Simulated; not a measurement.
`[SiH3]B1C[SiH2]1` + `[NH2][Al]1[CH2][O]1` → `NB1C[SiH2]1` + `[SiH3][Al]1[CH2][O]1`  (redistribution)

Computed with an electronic-structure code on PBE0-D4/def2-TZVP structures; ΔE is electronic, products minus reactants. CCSD(T)/CBS adds triple-zeta CCSD(T) − MP2 to the extrapolated MP2 energy (def2 sets, frozen cores). Functionals use def2-TZVPP. Each species was taken in one conformer, which may not be the lowest.

`[SiH3]B1C[SiH2]1`:

```xyz
11

Si    0.244    1.140    1.639
B    -0.199    0.366   -0.136
C     0.588   -0.072   -1.318
Si   -0.978   -1.249   -0.778
H     0.117    0.105    2.704
H     1.615    1.721    1.716
H    -0.731    2.223    1.950
H     0.193   -0.157   -2.335
H     1.677   -0.095   -1.328
H    -1.664   -1.447   -2.075
H    -0.862   -2.535   -0.041
```

`[NH2][Al]1[CH2][O]1`:

```xyz
8

N     1.613   -0.457    1.002
Al    0.189   -0.041    0.072
C    -1.498    0.344   -0.649
O    -0.269    0.454   -1.492
H     2.553   -0.454    0.641
H     1.606   -0.733    1.970
H    -2.005    1.302   -0.526
H    -2.188   -0.416   -1.017
```

`NB1C[SiH2]1`:

Z-matrix (Å, degrees):
```
C
B 1 1.561
Si 1 1.905 2 67.4
H 1 1.090 2 118.6 3 110.7
H 1 1.090 2 118.2 3 -109.9
N 2 1.375 1 139.1 3 -179.5
H 3 1.484 1 116.3 2 -112.2
H 3 1.484 1 116.4 2 111.9
H 6 1.006 2 123.0 1 179.9
H 6 1.008 2 123.0 1 -0.2
```

`[SiH3][Al]1[CH2][O]1`:

Cartesian coordinates in Å:
```
Si 1.825 -0.834 -0.550
Al -0.308 0.152 0.087
C -1.917 1.070 0.462
O -1.645 -0.239 1.085
H 1.846 -1.050 -2.021
H 2.925 0.103 -0.195
H 2.046 -2.132 0.139
H -2.784 1.053 -0.199
H -1.988 1.879 1.190
```

CCSD(T)/CBS gives -54.8 kJ/mol.

Another level gave -64.9 kJ/mol. Which?
A. r2SCANh/def2-TZVPP
B. revPBE/def2-TZVPP
C. RPA@PBE/def2-TZVPP
D. MP2/def2-TZVPP

A. r2SCANh -64.9, RPA@PBE/def2-TZVPP -56.4, revPBE -73.5, MP2/def2-TZVPP -49.2 kJ/mol.

Largest T1 diagnostic among the species: 0.017.

Leaving LDA and LC-ωPBE aside and taking each functional with its dispersion term where it has one, the values, not all of them listed here, spread over 13.4 kJ/mol, from PBE-D4 to ωB97M-V. LDA lies −4.7 kJ/mol from PBE without D4. The D4 term adds +3.3 kJ/mol with B3LYP and +1.8 kJ/mol with PBE0; it sums over pairs of atoms, weighted by their polarisabilities, and B3LYP, whose exchange is more repulsive, gets the larger term. In def2-TZVPP, CCSD(T) changes the Hartree–Fock value by +12.5 kJ/mol (the triples alone add +2.4 kJ/mol) and MP2 changes it by +20.8 kJ/mol.

B3LYP here is the variant with VWN-RPA as its local correlation; programs differ in this.

CCSD(T)/CBS has its own doubt, a few kJ/mol and more with outer-core shells, so smaller differences from it don't rank the levels.

Wall times of runs on species here (8 to 11 atoms): PBE-D4/def2-TZVPP single point (4 runs), 2.4 to 3.3 s each; LC-wPBE/def2-TZVPP single point (4 runs), 2.5 to 3.5 s each; B97M-V/def2-TZVPP single point (4 runs), 9.5 to 14 s each; wB97M-V/def2-TZVPP single point (4 runs), 11 to 17 s each; CCSD(T)/def2-TZVPP single point (4 runs), 52 s to 7.1 min each; PBE0-D4/def2-TZVP vibrational analysis (4 runs), 96 s to 2.8 min each. They ran on 2 threads of Arm Neoverse V1 or Arm Neoverse V2. The hosts were shared, and the program was a development build.
